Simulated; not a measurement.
`C[Si](C)(C)[Al]([F])[Cl]` + H–F → `[F][Al]([F])[Cl]` + `C[SiH](C)C`  (cleavage of the Al–Si bond)

Calculated with an electronic-structure code (gas phase, PBE0-D4/def2-TZVP geometries, no zero-point term in ΔE). CBS: MP2 limit from def2 TZ/QZ plus the TZ coupled-cluster correction, frozen cores. This one scheme is used for every species. Functionals use def2-TZVPP. Each species was taken in one conformer, which may not be the lowest.

```json
{"level": "BHLYP-D4", "ΔE (kJ/mol)": "-174.6"}
{"level": "ωB97X-V", "ΔE (kJ/mol)": "-168.2"}
{"level": "r2SCAN", "ΔE (kJ/mol)": "-173.3"}
{"level": "PBE0", "ΔE (kJ/mol)": "-156.0"}
{"level": "HF/def2-SVP", "ΔE (kJ/mol)": "-191.8"}
{"level": "HF/def2-TZVPP", "ΔE (kJ/mol)": "-198.1"}
{"level": "MP2/def2-QZVPP", "ΔE (kJ/mol)": "-175.6"}
{"level": "SCS-MP2/def2-QZVPP", "ΔE (kJ/mol)": "-181.0"}
```

(1) What does CCSD(T)/CBS give? (An estimate is asked.)

Largest T1 diagnostic among the species: 0.012.

Results:

(1) Computed: -168.5 kJ/mol. The listed levels differ from it by -6.1, 0.3, -4.8, 12.5, -23.3, -29.6, -7.1, -12.5 kJ/mol.

From PBE to PBE0 (25 % exact exchange), in def2-TZVPP and without D4, ΔE moves by −5.9 kJ/mol. The D4 term adds +10.7 kJ/mol with B3LYP and +6.7 kJ/mol with PBE0; it sums over pairs of atoms, weighted by their polarisabilities, and B3LYP, whose exchange is more repulsive, gets the larger term.

B3LYP here is the variant with VWN-RPA as its local correlation; programs differ in this.

CCSD(T)/CBS has its own doubt, a few kJ/mol and more with outer-core shells, so smaller differences from it don't rank the levels.

Wall times of runs on species here (2 to 16 atoms): PBE0-D4/def2-TZVPP single point (4 runs), 0.15 to 4.7 s each on 2 to 4 threads, plus one NVIDIA H100 GPU for one of the runs; PBE0-D4/def2-TZVP vibrational analysis (4 runs), 1.2 s to 4.1 min each on 2 to 4 threads, plus one NVIDIA H100 GPU for one of the runs. The processor was Arm Neoverse V1 (where recorded). Some hosts and some GPUs were shared, and the program was a development build.
